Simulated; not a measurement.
A set of 12 reactions (substitution), with CCSD(T)/CBS values in kJ/mol:

| reaction | ΔE |
| --- | --- |
| `BOC(=C)[SiH3]` + NH₃ → `BOC(=C)N` + SiH₄ | 36.1 |
| `C[SiH](N)CS` + NH₃ → `C[SiH](N)CN` + H₂S | 42.6 |
| `CCCC(C)(C)C` + `CCN` → `CCNCC` + `CC(C)(C)C` | 20.3 |
| `CC(F)(F)C=O` + `[OH][SnH3]` → `O=C[O][SnH3]` + `CC(F)F` | -84.0 |
| `CC(C)CCC(C)C` + H–F → `CC(C)CF` + `CC(C)C` | 41.5 |
| `N#CC[SiH3]` + `BO` → `BOC#N` + `C[SiH3]` | 96.7 |
| `OC(S)[SiH2]F` + CH₃OH → `COC(O)S` + `F[SiH3]` | 37.0 |
| `CC(C)(C)[O][AlH2]` + `CC(C)(C)O[Si]O` → `CC(C)(C)O[Si]OC(C)(C)C` + `[OH][AlH2]` | -2.8 |
| `O=COCI` + `O[SiH2]F` → `F[SiH2]OCI` + `O=CO` | 4.8 |
| `FC(F)[SiH3]` + `OC(F)(F)F` → `FC(F)OC(F)(F)F` + SiH₄ | 16.7 |
| `C[O][Al]([F])[SH]` + `BNCO` → `BNCOC` + `[OH][Al]([F])[SH]` | -11.1 |
| `ClBC[O][GeH3]` + NH₃ → `NC[O][GeH3]` + `BCl` | 43.0 |

Calculated with an electronic-structure code (gas phase, PBE0-D4/def2-TZVP geometries, no zero-point term in ΔE). CCSD(T)/CBS adds triple-zeta CCSD(T) − MP2 to the extrapolated MP2 energy (def2 sets, frozen cores). This one scheme is used for every species. DFT in def2-TZVPP. B3LYP here is the variant with VWN-RPA as its local correlation; programs differ in this. Elements past krypton have def2 core potentials. For Ge, I, Sn outer-core shells are correlated without core-valence functions, which leaves a few kJ/mol of doubt a bond. Scalar relativity is left out up to krypton. Each species was taken in one conformer, which may not be the lowest.

Q: Give the mean, mean absolute and largest difference (level minus CCSD(T)/CBS, kJ/mol) for: PBE0-D4, ωB97M-V, B2PLYP, PBE0, B3LYP, HF/def2-TZVPP, MP2/def2-TZVPP, CCSD/def2-TZVPP, CCSD(T)/def2-TZVPP, HF/def2-QZVPP, MP2/def2-QZVPP, HF/CBS(def2), MP2/CBS(def2), CCSD/CBS(def2). (Best estimate.)

A: Computed: 
| level | mean | mean absolute | largest |
| --- | --- | --- | --- |
| PBE0-D4 | -4.2 | 4.7 | -13.6 |
| ωB97M-V | -3.5 | 3.8 | -13.6 |
| B2PLYP | -5.3 | 6.3 | -20.9 |
| PBE0 | -5.3 | 6.9 | -19.2 |
| B3LYP | -7.6 | 9.8 | -34.4 |
| HF/def2-TZVPP | -11.6 | 14.1 | -40.1 |
| MP2/def2-TZVPP | -0.4 | 2.8 | 6.6 |
| CCSD/def2-TZVPP | -3.3 | 4.0 | -8.4 |
| CCSD(T)/def2-TZVPP | -2.9 | 3.2 | -8.4 |
| HF/def2-QZVPP | -11.3 | 13.9 | -39.5 |
| MP2/def2-QZVPP | 1.3 | 2.5 | 9.4 |
| HF/CBS(def2) | -11.3 | 13.9 | -39.4 |
| MP2/CBS(def2) | 2.5 | 3.5 | 11.1 |
| CCSD/CBS(def2) | -0.4 | 1.4 | -3.9 |

The largest T1 diagnostic in the set is 0.017, for `O=C[O][SnH3]` (customary mark 0.02).

CCSD(T)/CBS is a level of theory with its own doubt, and the functionals carry their triple-zeta basis error, so these figures describe this set and don't rank the functionals.

Wall-clock times of runs on species here (2 to 29 atoms): PBE0-D4/def2-TZVPP single point (45 runs), 0.15 to 15 s each on 2 to 6 threads, plus one NVIDIA H100 GPU for 6 of the runs; wB97M-V/def2-TZVPP single point (45 runs), 0.55 to 28 s each on 2 to 6 threads, plus one NVIDIA H100 GPU for 6 of the runs; PBE0-D4/def2-TZVP relaxation (45 runs), 0.6 s to 2.8 min each on 2 to 6 threads, plus one NVIDIA H100 GPU for 8 of the runs; PBE0-D4/def2-TZVP vibrational analysis (26 runs), 1.2 s to 4 min each on 2 to 4 threads. They ran on various AMD EPYC, Arm Neoverse and Intel Xeon processors (where recorded). Some hosts and some GPUs were shared with other jobs. The program was a development build.
